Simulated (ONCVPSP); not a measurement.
Es: ONCV pseudisation with PBE, scalar-relativistic reference atom.

einsteinium (Es), optimised norm-conserving Vanderbilt (ONCV), made with ONCVPSP 4.0.1 (PBE, scalar-relativistic). Core [Xe] 4f14 5d10, reference 5f11 6s2 6p6 (charge +2). Waves: 6s: rc 1.95 bohr, ncon 3, nbas 6, qcut 6.4 1/bohr, 2 projectors, debl 2.6 Ha; 6p: rc 2.55 bohr, ncon 3, nbas 8, qcut 4.7 1/bohr, 1 projector; d scattering state at 0.47 Ha: rc 2.05 bohr, ncon 4, nbas 9, qcut 5.1 1/bohr, 2 projectors, debl 0.9 Ha; 5f: rc 1.40 bohr, ncon 4, nbas 9, qcut 10 1/bohr, 2 projectors, debl 2.7 Ha. Local part: polynomial inside 1.30 bohr (lpopt 5, dvloc0 0 Ha). Core correction: Teter function, fcfact 1.75, rcfact 1.15.

In the s channel the program set the typed energies aside and used -2.674, 0.050 Ha. In the d channel the program set the typed energies aside and used 0.050, 0.950 Ha.

Poles of the logarithmic derivatives, all-electron (AE) and pseudo (PS). s: poles at -2.3, 5.0 (AE) and -2.3, 4.9 (PS) Ha. p: poles at -1.2, 2.6 (AE) and -1.2, -0.6, 2.8 (PS) Ha. d: poles at 1.4 (AE) and 1.4 (PS) Ha. f: poles at 0.4 (AE) and 0.4 (PS) Ha. Test radii: s 1.98, p 2.59, d 2.08, f 1.43 bohr.

- Cutoffs needed: 48 Ha and 146 Ha (the cutoffs (Ha) at which the residual kinetic energy of the hardest occupied pseudo-wave falls to 1 and 0.1 mHa per electron)
- Ghost test: ghosts flagged at negative energy: s at -45.8 eV, p at -18.3 eV; no localised positive-energy state flagged; a true bound ghost makes a file unfit for plane-wave use
- Configuration tests: 1 of 4 tests not solved or not reliable
- rms error of d²Exc/dni dnj: 5.35 mHa without and 4.09 mHa with the model core

The ONCVPSP run behind this took 4.5 s of wall time on one thread (processor not recorded).
